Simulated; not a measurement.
The zirconium ion Zr+, 39 electrons, occupied as [Kr] 4d2 5s0.5 4f0.5 (fractional occupations, a model configuration). All-electron calculation, Dirac Kohn-Sham, XLYP, spin-unpolarised, spherical densities, point nucleus; open shells are shared between the two j in proportion to 2j + 1. Program: a radial shooting solver on a logarithmic mesh with Libxc functionals.

Spin-orbit splittings of the eigenvalues, e(l+1/2) - e(l-1/2), with zeta = 2 splitting/(2l+1) and mean radii in bohr:

| shell | occ. | splitting (eV) | zeta (eV) | <r> j=l-1/2 | <r> j=l+1/2 |
|---|---|---|---|---|---|
| 2p | 6 | 85.93 | 57.29 | 0.1386 | 0.1430 |
| 3p | 6 | 13.68 | 9.120 | 0.4550 | 0.4655 |
| 3d | 10 | 2.499 | 0.9996 | 0.4505 | 0.4541 |
| 4p | 6 | 1.792 | 1.195 | 1.345 | 1.376 |
| 4d | 2 | 0.1462 | 0.05846 | 2.082 | 2.101 |
| 4f | 0.5 | 0.00002761 | 7.889e-06 | 9.727 | 9.727 |
| 5p | 0 | 0.1825 | 0.1217 | 4.076 | 4.156 |

Cost: the run behind this took 0.16 s of wall time on one thread (processor not recorded).
